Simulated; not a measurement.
At4+, 81 electrons, occupied as [Hg] 6p1.

Method: Dirac Kohn-Sham, PBEsol, spin-unpolarised, spherical densities, finite nucleus; open shells fill j = l - 1/2 first; Fermi nuclear charge, rms radius 5.5391 fm; computed with a radial shooting solver on a logarithmic mesh with Libxc functionals.

Energy parts (eV):
| part | energy |
|---|---|
| total | -623417.84 |
| kinetic | 734912.66 |
| electron-nucleus | -1582077.18 |
| Hartree | 234856.34 |
| exchange-correlation | -11109.65 |

Orbitals (lengths in bohr, moments of r in powers of bohr):
orbital,occ.,eigenvalue (eV),<r^4>,small-component weight
1s1/2,2,-95681.74,2.960e-07,1.06e-01
2s1/2,2,-17366.09,0.00004173,2.46e-02
2p1/2,2,-16712.66,0.00002436,2.47e-02
2p3/2,4,-14114.31,0.00004103,2.15e-02
3s1/2,2,-4268.086,0.001498,8.34e-03
3p1/2,2,-3969.772,0.001287,8.29e-03
3p3/2,4,-3384.095,0.001887,7.35e-03
3d3/2,4,-2894.495,0.001223,7.24e-03
3d5/2,6,-2771.278,0.001369,7.00e-03
4s1/2,2,-1036.707,0.03201,2.92e-03
4p1/2,2,-905.4405,0.03334,2.83e-03
4p3/2,4,-759.0691,0.04780,2.46e-03
4d3/2,4,-545.3168,0.05340,2.26e-03
4d5/2,6,-518.0120,0.05929,2.17e-03
4f5/2,6,-239.3648,0.07875,1.81e-03
4f7/2,8,-232.8663,0.08318,1.78e-03
5s1/2,2,-227.3436,0.6912,8.38e-04
5p1/2,2,-180.3005,0.8912,7.50e-04
5p3/2,4,-150.3284,1.318,6.33e-04
5d3/2,4,-83.0867,2.908,4.49e-04
5d5/2,6,-79.0892,3.295,4.24e-04
6s1/2,2,-57.5102,18.96,1.81e-04
6p1/2,1,-45.2282,30.65,1.44e-04
6p3/2,0,-40.5345,43.53,1.23e-04

The highest occupied level is 6p1/2 at -45.228 eV. Summed over all electrons, <r^2> = 39.51 bohr^2, which gives a Langevin (diamagnetic) susceptibility term of -31.3 x 10^-6 cm^3/mol.

Cost: the calculation behind this took 0.16 s (wall time) on one thread (processor not recorded).
